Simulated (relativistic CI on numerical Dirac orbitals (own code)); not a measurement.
Method of calculation: Dirac-Coulomb-Breit CI, orbitals from a KLI potential per configuration, QED by a radiative potential, unscaled Slater integrals (own radial code, finite nucleus).

The strongest absorption lines from the ground level of an ion, among the configurations computed and to levels below about 37400 eV (vacuum wavelength in nm, gf): 0.03315 (0.37), 0.04114 (0.5), 0.04116 (0.88), 0.04117 (1.6), 0.04354 (0.4), 0.04455 (0.56), 0.05766 (2.1), 0.12506 (1.1).

Task: Which ion is it?
A. Hs C
B. Fm XCIV
C. Hs CIV
D. Hs CII

Result: D. Hs CII has 7 electrons and the ground level 2s2.2p3 2P°_3/2; the strongest line goes to 2s2.2p2.3d 2D_5/2. The pattern of lines fixes the number of electrons, and along that sequence the line energies rise steadily with the charge (about as its square where n changes within one kind of shell, about linearly where n is kept but much faster in heavy ions where fine structure, which grows about as Z⁴, sets the gap, and irregularly where shells cross), which fixes Z. Configurations outside the model, such as inner-shell arrays, can give stronger lines. At this charge energies of transitions that change n are usually good to better than 1 %, and those within a shell (Δn = 0) to a few per cent.

LS names give the leading component of a level, which can be under half, so a name can repeat, a term be missing and a line seem to break the LS rules.

The calculation behind this needed 1 s of wall time on one thread (processor not recorded).
